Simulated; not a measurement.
Tuning the range parameter of LC-ωPBE so that −HOMO meets the ionisation energy; basis def2-SVP. System: NbCp2(NCO)2 (C₁₂H₁₀N₂NbO₂). The state is a doublet with charge 0. Geometry: PBE-D4/def2-SVP. The ionised state is a singlet, and HOMO is the level of the spin that leaves.

Geometry of the doublet:

```xyz
27

Nb   -0.023   -0.056   -0.018
C    -0.632    2.258    0.082
C    -1.777    1.500    0.480
C    -2.231    0.779   -0.674
C    -1.374    1.089   -1.761
C    -0.365    1.985   -1.302
H    -0.083    2.961    0.718
H    -2.246    1.490    1.471
H    -3.065    0.070   -0.700
H    -1.432    0.651   -2.763
H     0.448    2.406   -1.906
C     1.881    1.037    0.959
C     2.367    0.042    0.055
C     2.012   -1.238    0.602
C     1.324   -1.025    1.827
C     1.215    0.377    2.047
H     2.032    2.117    0.856
H     2.928    0.215   -0.872
H     2.201   -2.210    0.135
H     0.879   -1.807    2.453
H     0.725    0.861    2.901
N    -1.245   -1.519    0.733
C    -1.938   -2.468    1.024
O    -2.629   -3.388    1.342
N     0.231   -1.247   -1.664
C     0.338   -2.054   -2.561
O     0.458   -2.828   -3.463
```

In the def2 sets Nb takes a core potential; there is no spin–orbit coupling.

```csv
ω (1/bohr),HOMO (eV),LUMO (eV),vertical IE (eV),HOMO + IE (eV)
0.1,-5.28,-1.81,6.16,0.88
0.15,-5.85,-1.33,6.25,0.39
0.2,-6.34,-0.96,6.36,0.01
0.3,-7.15,-0.47,6.59,-0.55
```

Question: Where does the tuning condition hold?

Answer: Near ω = 0.20 bohr⁻¹, by linear interpolation.

Run times: 8 timed runs behind this (inputs of 27 atoms) took 5.5 to 12 s of wall time each (median 7.3 s), on one NVIDIA H100 GPU, with 2 threads of AMD EPYC 7R13. Launch command: `dft run in.yaml --threads 2 --pin off --events-out ev --progress --plain --max-ram 32768MiB --backend cuda --devices 0, --max-vram 18GiB`. The hosts and some GPUs were shared, and the program was a development build.
